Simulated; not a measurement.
Rh4+, 41 electrons, occupied as [Kr] 4d4.75 4f0.25 (fractional occupations, a model configuration).

All-electron calculation, scalar-relativistic Kohn-Sham, r2SCAN, spin-polarised, spherical densities, finite nucleus; open shells are filled with parallel spins first (spin-orbit coupling, left out, can overturn this in heavy ions); meta-GGA in the generalised Kohn-Sham scheme; Fermi nuclear charge, rms radius 4.4945 fm. Program: a radial shooting solver on a logarithmic mesh with Libxc functionals.

Energy parts (Ry):
| part | energy |
|---|---|
| total | -9561.39825 |
| kinetic | 9903.06209 |
| electron-nucleus | -22912.25034 |
| Hartree | 3722.64138 |
| exchange-correlation | -274.85139 |

Orbitals (lengths in bohr, moments of r in powers of bohr):
orbital  occ.  eigenvalue (Ry)      <r>   <1/r>      <r^4>
1s up       1        -1700.901  0.03263   47.05  5.378e-06
1s down     1        -1700.903  0.03263   47.05  5.378e-06
2s up       1        -251.1848   0.1418   10.67  0.0009696
2s down     1        -251.0846   0.1418   10.67  0.0009690
2p up       3        -225.3347   0.1237   10.32  0.0006961
2p down     3        -225.2615   0.1237   10.32  0.0006955
3s up       1        -48.68918   0.3896   3.725    0.04647
3s down     1        -48.66216   0.3896   3.722    0.04639
3p up       3        -40.12559   0.3897   3.542    0.05043
3p down     3        -40.08750   0.3897   3.540    0.05027
3d up       5        -26.48604   0.3701   3.308    0.05091
3d down     5        -26.40771   0.3701   3.307    0.05057
4s up       1        -10.38100   0.9702   1.408      1.666
4s down     1         -9.98527   0.9647   1.422      1.640
4p up       3         -7.91236    1.053   1.277      2.417
4p down     3         -7.49082    1.047   1.289      2.384
4d up    4.75         -4.28208    1.287   1.018      6.172
4d down     0         -3.82106    1.285   1.027      6.358
4f up    0.25         -1.40448    2.771  0.4502      147.4

The highest occupied level is 4f up at -19.109 eV. The configuration is held as typed, so some empty levels lie below it. Spin moment in Bohr magnetons: 5. The spin density at the nucleus is -5.598 e/bohr^3 (1s 0.019, 2s -2.811, 3s 2.209, 4s -5.015). The density falls to 0.001 e/bohr^3 at r = 3.13 bohr. The electron density at the nucleus is 1.237e+05 e/bohr^3 (large components only).

The calculation behind this took 0.16 s on one thread (processor not recorded).
